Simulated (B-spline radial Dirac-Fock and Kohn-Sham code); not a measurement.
**Elastic scattering of 246 eV positrons by atomic thorium**

Level of theory: relativistic (Dirac) partial waves in the static field of the Dirac-Fock atom, without polarisation or absorption potentials; a radial atomic solver. Below a few hundred eV the neglected polarisation potential matters, most of all at small angles.

| θ (°) | dσ/dΩ (Å²/sr) |
| --- | --- |
| 0 | 80.1 |
| 0.5 | 79.7 |
| 1 | 78.6 |
| 2 | 74.6 |
| 4 | 60.7 |
| 8 | 29.4 |
| 12 | 11.9 |
| 16 | 5.26 |
| 24 | 1.70 |
| 32 | 0.802 |
| 45 | 0.343 |
| 60 | 0.168 |
| 75 | 0.0986 |
| 90 | 0.0653 |
| 105 | 0.0475 |
| 120 | 0.0372 |
| 135 | 0.0311 |
| 150 | 0.0274 |
| 165 | 0.0255 |
| 180 | 0.0249 |

The total elastic cross section is 7.98 Å², the first transport cross section 0.964 Å² and the second, weighted with (3/2) sin²θ, 1.73 Å². The mean deflection is ⟨1 − cos θ⟩ = 0.121, and 3.1 % of the collisions scatter beyond 90°.

Values without a named source are computed, but for edge energies of neutral atoms, which are taken from tables.
